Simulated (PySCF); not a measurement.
# A survey of ¹⁷O NMR shifts

PySCF 2.14 calculation with GFN2-xTB geometry and shieldings: GIAO PBE0/pcSseg-1; non-relativistic Hamiltonian, no solvent model, equivalent nuclei averaged, a single conformation.

Shieldings were converted by a linear fit to measured shifts: ¹⁷O (scatter 10.7 ppm rms, 12.2 ppm with the 3 outliers that the fit left out vs liquid water, solution or neat liquid). A few per cent of atoms miss by over 2 rms, more outside the fitted compound classes.

Q: Give the ¹⁷O shifts of `C#CC[C@@H]1C[SiH2]C=C[S@]1=O`, `C=NC1=COCS(=O)(=O)C1`, `Cc1ccc(S)c(O[SiH3])c1`, `CO[C@H](F)C(=O)O`, `C#CC1=C([S@@](C)=O)C[SiH2]C1`.

A: 
```
                                                            compound               environment  δ (ppm)
                                        C#CC[C@@H]1C[SiH2]C=C[S@]1=O                S=O oxygen     -0.6
[CH2:1]=[N:2][C:3]1=[CH:4][O:5][CH2:6][S:7](=[O:8])(=[O:9])[CH2:10]1     O8/9: S=O oxygen (×2)    144.2
[CH2:1]=[N:2][C:3]1=[CH:4][O:5][CH2:6][S:7](=[O:8])(=[O:9])[CH2:10]1          O5: ether oxygen     54.8
                                               Cc1ccc(S)c(O[SiH3])c1    oxygen bonded to C, Si     43.8
                       [CH3:1][O:2][C@H:3]([F:4])[C:5](=[O:6])[OH:7]       O6: carbonyl oxygen    356.2
                       [CH3:1][O:2][C@H:3]([F:4])[C:5](=[O:6])[OH:7]  O7: acid hydroxyl oxygen    145.1
                       [CH3:1][O:2][C@H:3]([F:4])[C:5](=[O:6])[OH:7]          O2: ether oxygen     31.5
                                        C#CC1=C([S@@](C)=O)C[SiH2]C1                S=O oxygen     -1.1
```

Q: Match the shifts 57.5, 16.0, -43.8 ppm to `C[Si@@](O)(S)c1ccccc1`, `N[Si@@H]1[SiH2][SiH2][SiH2][SiH2][Si@H]1O`, `C=C1C=C(O[SiH3])/C1=C/SC`.

A: 57.5: C=C1C=C(O[SiH3])/C1=C/SC (oxygen bonded to C, Si); 16.0: C[Si@@](O)(S)c1ccccc1 (oxygen bonded to Si, H); -43.8: N[Si@@H]1[SiH2][SiH2][SiH2][SiH2][Si@H]1O (oxygen bonded to Si, H).

In solution the two oxygens of a carboxylic acid give one averaged line by proton exchange, and hydrogen bonding shields acid and N–H amide carbonyl oxygens by tens of ppm; neither is in these numbers.

Timing: 8 timed runs behind this (PBE0/pcSseg-1 NMR shielding; inputs of 12 to 21 atoms) took 13 s to 2 min of wall time each (median 70 s), on one thread of various Arm Neoverse and Intel Xeon processors. The hosts were shared with other jobs.
